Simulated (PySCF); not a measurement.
# Ionisation energy of Es(88+) by level of theory

Es(88+) [Ne] 3s1 [3s1/2^1, M_J = 1/2] → Es(89+) [Ne], as a difference of total energies. Calculation: PySCF 2.14, in an even-tempered Gaussian basis (17 s from 40 bohr⁻², ratio 2.4; 15 p from 52 bohr⁻², ratio 2.4; 4 d from 160 bohr⁻², ratio 2.6; 4 f from 240 bohr⁻², ratio 2.6); the two-component X2C-1e Hamiltonian. Correlated levels: 1s2 frozen; the 50 highest virtual spinors dropped. "Screened" scales the spin-orbit matrix elements by Boettger's factors to mimic the two-electron term; Breit and QED terms are absent.

| method | ionisation energy (eV) |
| --- | --- |
| GHF (spin-free) | 14682.2 |
| GMP2 (spin-free) | 14683.1 |
| GHF (screened spin-orbit) | 14677.8 |
| GMP2 (screened spin-orbit) | 14678.7 |

Breit and QED terms and the two-electron picture change are absent.

For comparison: 14700 ± 300 eV (theoretical estimate listed by NIST; NIST Atomic Spectra Database, ionization energies).
